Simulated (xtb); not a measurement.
Bonds to the group Y in cubic cage (HSiO1.5)7(YSiO1.5). Isolated molecules, 0 K electronic values unless said otherwise. Each species was relaxed from one start; no search for lower structures was made at this level. Strings in code marks are SMILES.

Quantity: electronic energy of isomers of C4H16O12Si8 relative to cubic cage (HSiO1.5)7(tert-butylSiO1.5), in eV.

Species formed or compared: cubic cage (HSiO1.5)7(n-butylSiO1.5) (neutral, multiplicity 1), with this geometry (Å):

```xyz
40

Si     0.8675    -0.1014     0.1745
Si    -1.3320     2.0819     0.2125
Si    -3.5257    -0.0734     0.2326
Si    -1.3624    -2.2566     0.1691
Si     0.7750    -0.0698    -2.9070
Si    -1.3915     2.1188    -2.8584
Si    -3.5798    -0.0427    -2.8439
Si    -1.4195    -2.2318    -2.9012
O      0.0028     1.2290     0.5193
O     -0.0163    -1.4264     0.4879
O      1.3141    -0.0856    -1.3860
O     -2.6668     1.2495     0.5795
O     -1.3660     2.6002    -1.3170
O     -2.6856    -1.4146     0.5552
O     -4.0452    -0.0558    -1.2971
O     -1.4050    -2.7450    -1.3700
O     -0.0674     1.2705    -3.2261
O     -0.0833    -1.3944    -3.2489
O     -2.7367     1.2898    -3.1944
O     -2.7526    -1.3775    -3.2222
H     -1.3040     3.2483     1.0623
H     -4.6898    -0.0732     1.0851
H     -1.3477    -3.4390     0.9969
H      1.9319    -0.0692    -3.7695
H     -1.3960     3.3020    -3.6840
H     -4.7729    -0.0272    -3.6552
H     -1.4385    -3.3978    -3.7507
C      2.4008    -0.1253     1.2726
C      2.0471    -0.2180     2.7581
C      3.2741    -0.3078     3.6679
C      4.1012     0.9726     3.6880
H      3.0364    -0.9705     1.0075
H      2.9884     0.7744     1.0967
H      1.4522     0.6529     3.0369
H      1.4269    -1.1023     2.9124
H      2.9373    -0.5241     4.6844
H      3.9024    -1.1401     3.3438
H      4.9126     0.8869     4.4075
H      4.5344     1.1726     2.7120
H      3.4802     1.8198     3.9696
```

Question: What electronic energy of isomers of C4H16O12Si8 relative to cubic cage (HSiO1.5)7(tert-butylSiO1.5) does GFN2-xTB (xtb) give?

Answer: 0.101 eV.
